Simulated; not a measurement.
Ideal-gas functions of CH₃ClSSi (`Cl[SiH]1CS1`) at 800 K and 1 bar, from a frequency run at PBE0-D4/def2-TZVP.

Molar mass 110.64 g/mol, point group C1 (symmetry number 1), electronic degeneracy 1, moments of inertia 58.178, 254.233, 271.947 u Å². Harmonic wavenumbers (cm⁻¹, unscaled): 176, 203, 483, 567, 584, 618, 753, 808, 853, 957, 1017, 1419, 2289, 3126, 3211.

Use S(trans) = R[1.5 ln M + 2.5 ln T − 1.1517]; rotational temperatures θ = 24.2544 K / I; S(rot) = R[ln(√π/σ · √(T³/θAθBθC)) + 1.5]; for each mode x = 1.438777 ν̃/T, S = R[x/(eˣ − 1) − ln(1 − e⁻ˣ)] and H = RT x/(eˣ − 1); 1 cm⁻¹ = 0.0119627 kJ/mol; R = 8.31446 J/(mol·K).

Problem. By hand: the entropy, in J/(mol·K).

Solution. Translation 188.1. Rotation: θ = 0.4169, 0.0954, 0.0892 K, giving 124.1. Vibration, mode by mode: 17.91, 16.74, 9.74, 8.50, 8.28, 7.85, 6.40, 5.90, 5.53, 4.76, 4.36, 2.47, 0.70, 0.20, 0.18, in all 99.5. Electronic 0.0. Sum 411.7 J/(mol·K).

Problem. By hand: H − E and G − E in kJ/mol, counted from the electronic energy.

Solution. Zero-point energy ½ × 17064 × 0.0119627 = 102.1; thermal vibration 42.4; translation, rotation and pV give 4 RT = 26.6. H − E = 171.1 kJ/mol, and G − E = 171.1 − 800 × 411.7/1000 = -158.3 kJ/mol.

Vibration gives 24 % of the entropy. The sum counts one conformer and one mirror image; others add a mixing term.

Wall times of runs on this molecule (7 atoms): PBE0-D4/def2-TZVP relaxation, 22 s; PBE0-D4/def2-TZVP vibrational analysis, 1.8 min. They ran on 2 threads of Arm Neoverse V2. The hosts were shared, and the program was a development build.
